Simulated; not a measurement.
C3H6B, SMILES `C=C[B-]C` (near-degenerate singlet) (charge -1, multiplicity 1). This singlet lies within 0.05 eV of the relaxed triplet at the level frozen-core SC-NEVPT2@CASSCF(2e,2o)/aug-cc-pVTZ.

Z-matrix (Å, degrees):
```
C
C 1 1.3639
H 2 1.0849 1 122.23
H 2 1.0853 3 116.12 1 176.77
H 1 1.1028 2 115.30 3 0.92
B 1 1.5030 5 109.33 2 -178.53
C 6 1.5805 1 117.98 5 -81.99
H 7 1.0902 6 117.21 1 179.37
H 7 1.1060 8 107.54 6 122.91
H 7 1.1068 8 108.18 9 113.90
```
Charge -1, spin multiplicity 1.

The restricted HF start is unstable towards unrestricted orbitals.

Task: Give the natural occupations of the active orbitals, the CASSCF energy and the corrected energy for frozen-core SC-NEVPT2@CASSCF(2e,2o)/aug-cc-pVTZ // B3LYP-D3(BJ)/def2-TZVPD.

Result: 
```json
{
  "natural_occupations": "1.93, 0.07",
  "CASSCF energy": "-141.7320 Ha",
  "corrected_energy": "-142.3411 Ha"
}
```
